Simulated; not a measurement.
The numbers below are computed, except where a source is named.
Valence configurations of At2+. Code: a radial shooting solver on a logarithmic mesh with Libxc functionals. Model: scalar-relativistic Kohn-Sham, SCAN, spin-unpolarised, spherical densities, finite nucleus; meta-GGA in the generalised Kohn-Sham scheme; Fermi nuclear charge, rms radius 5.5391 fm. Energies are relative to [Hg] 6p3; eigenvalues in eV.

| valence | E (eV) | e(4f) | e(5d) | e(6p) | e(6s) |
|---|---|---|---|---|---|
| [Hg] 6p3 | 0.000 | -215.77 | -59.524 | -23.244 | -37.578 |
| [Xe] 4f14 5d10 6s1 6p4 | 14.585 | -217.55 | -61.182 | -24.010 | -38.792 |
| [Xe] 4f14 5d9.5 6s2 6p3.5 | 18.540 | -219.34 | -62.031 | -24.107 | -38.934 |
| [Xe] 4f14 5d10 6p5 | 29.473 | -219.29 | -62.764 | -24.779 | - |
| [Xe] 4f14 5d9 6s2 6p4 | 37.908 | -222.91 | -64.522 | -24.927 | -40.242 |
| [Xe] 4f13 5d10 6s2 6p4 | 202.63 | -237.99 | -66.925 | -25.133 | -40.540 |
| [Xe] 4f12 5d10 6s2 6p5 | 425.89 | -260.77 | -74.490 | -26.932 | -43.388 |
| [Xe] 4f11.5 5d10 6s2 6p5.5 | 545.46 | -272.36 | -78.330 | -27.812 | -44.785 |

NIST lists [Hg] 6p3 as the ground configuration; this level of theory agrees among the configurations tried. The energies are those of spherical spin-averaged densities, not of single terms.

Cost: 8 timed runs behind this needed 0.13 to 0.15 s of wall time each (median 0.15 s), on one thread (processor not recorded).
